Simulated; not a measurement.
The structure below was handed to an optimiser as a first guess. C3H8N (intended: SMILES [CH2]N(C)C), torsions set: C3-N2-C4-H10 = 0 deg, C4-N2-C3-H7 = 180 deg.

```xyz
12

C     -0.1247     1.4223     0.5607
N      0.0501     0.2694    -0.1824
C      1.2334    -0.5200     0.0290
C     -1.1158    -0.4831    -0.5660
H     -1.1166     1.7530     0.7870
H      0.7152     1.8168     1.0902
H      2.1006     0.0910     0.3202
H      1.4816    -1.0545    -0.8847
H      1.0521    -1.2453     0.8234
H     -0.8643    -1.5407    -0.6230
H     -1.8950    -0.3455     0.1867
H     -1.5164    -0.1636    -1.5408
```
Charge 0, spin multiplicity 2.

Level of theory: PBE0-D3(BJ)/def2-TZVP, unrestricted as run.

After 14 energy evaluations the energy has fallen by 4.00 kcal/mol and the intended bonds are there. The end point (Cs): minimum. The set torsions now read -53, 172°.

Final geometry:
Bond lengths (Å): C1–N2 1.374, C1–H5 1.082, C1–H6 1.082, N2–C3 1.439, N2–C4 1.439, C3–H7 1.091, C3–H8 1.092, C3–H9 1.101, C4–H10 1.092, C4–H11 1.101, C4–H12 1.091; angles (°): N2–C1–H5 117.0, N2–C1–H6 117.0, H5–C1–H6 119.3, C1–N2–C3 117.3, C1–N2–C4 117.3, C3–N2–C4 114.8, N2–C3–H7 109.6, N2–C3–H8 109.9, N2–C3–H9 112.3, H7–C3–H8 108.4, H7–C3–H9 108.2, H8–C3–H9 108.4, N2–C4–H10 109.9, N2–C4–H11 112.3, N2–C4–H12 109.6, H10–C4–H11 108.4, H10–C4–H12 108.4, H11–C4–H12 108.2.

At the end point <S²> = 0.75. Bonds are judged by distance (1.2 times the sum of covalent radii, 1.32 for bridging hydrogen, 1.5 where pieces are held stiffly; atoms across a flat four-ring of two O, N, S or halogen bridges, and doubly bridged s-block atoms, are not joined).
